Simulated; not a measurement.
Species: Hf4+. Configuration: [Xe] 4f13.5 6p0.5 (fractional occupations, a model configuration).

All-electron calculation, scalar-relativistic Kohn-Sham, LDA (Slater exchange, Perdew-Wang correlation), spin-polarised, spherical densities, finite nucleus; open shells are filled with parallel spins first (spin-orbit coupling, left out, can overturn this in heavy ions); Fermi nuclear charge, rms radius 5.347 fm. Program: a radial shooting solver on a logarithmic mesh with Libxc functionals.

Energy parts (hartree):
| part | energy |
|---|---|
| total | -15063.6801 |
| kinetic | 16495.8227 |
| electron-nucleus | -37045.1553 |
| Hartree | 5782.6250 |
| exchange-correlation | -296.9724 |

Orbitals (lengths in bohr, moments of r in powers of bohr; r(90%) holds 90 % of the orbital's charge):
| orbital | occ. | eigenvalue (hartree) | <r^2> | r(90%) |
|---|---|---|---|---|
| 1s up | 1 | -2398.180 | 0.0004958 | 0.0345 |
| 1s down | 1 | -2398.180 | 0.0004958 | 0.0345 |
| 2s up | 1 | -411.6981 | 0.007652 | 0.125 |
| 2s down | 1 | -411.6974 | 0.007652 | 0.125 |
| 2p up | 3 | -361.9571 | 0.006288 | 0.117 |
| 2p down | 3 | -361.9564 | 0.006288 | 0.117 |
| 3s up | 1 | -95.18903 | 0.04987 | 0.306 |
| 3s down | 1 | -95.17879 | 0.04987 | 0.306 |
| 3p up | 3 | -80.32263 | 0.05048 | 0.312 |
| 3p down | 3 | -80.31237 | 0.05047 | 0.312 |
| 3d up | 5 | -62.66407 | 0.04190 | 0.294 |
| 3d down | 5 | -62.65602 | 0.04189 | 0.294 |
| 4s up | 1 | -20.59138 | 0.2477 | 0.673 |
| 4s down | 1 | -20.57247 | 0.2477 | 0.673 |
| 4p up | 3 | -15.70606 | 0.2817 | 0.724 |
| 4p down | 3 | -15.68760 | 0.2817 | 0.724 |
| 4d up | 5 | -9.38399 | 0.3313 | 0.803 |
| 4d down | 5 | -9.36602 | 0.3314 | 0.803 |
| 4f up | 7 | -2.39968 | 0.5449 | 1.10 |
| 4f down | 6.5 | -2.38281 | 0.5466 | 1.10 |
| 5s up | 1 | -4.15567 | 1.390 | 1.60 |
| 5s down | 1 | -4.14631 | 1.391 | 1.60 |
| 5p up | 3 | -2.95092 | 1.866 | 1.87 |
| 5p down | 3 | -2.94263 | 1.864 | 1.87 |
| 5d up | 0 | -1.55035 | 3.537 | 2.63 |
| 5d down | 0 | -1.53855 | 3.487 | 2.60 |
| 5f up | 0 | -0.66495 | 13.23 | 5.03 |
| 5f down | 0 | -0.64006 | 13.64 | 5.13 |
| 6s up | 0 | -1.38299 | 7.252 | 3.61 |
| 6s down | 0 | -1.35736 | 7.198 | 3.60 |
| 6p up | 0.5 | -1.08535 | 9.948 | 4.22 |
| 6p down | 0 | -1.05672 | 10.00 | 4.24 |
| 7p up | 0 | -0.56479 | 31.81 | 7.44 |
| 7p down | 0 | -0.55595 | 32.65 | 7.53 |

The highest occupied level is 6p up at -29.534 eV. The configuration is held as typed, so some empty levels lie below it. The electron density at the nucleus is 1.277e+06 e/bohr^3 (large components only). The density falls to 0.001 e/bohr^3 at r = 3.61 bohr. Summed over all electrons, <r^2> = 32.69 bohr^2, which gives a Langevin (diamagnetic) susceptibility term of -25.9 x 10^-6 cm^3/mol. The spin density at the nucleus is -0.422 e/bohr^3 (1s -0.081, 2s -0.243, 3s -2.103, 4s 0.664, 5s 1.341). Spin moment in Bohr magnetons: 1.

Time and hardware: the calculation behind this needed 0.28 s (wall time) on one thread (processor not recorded).
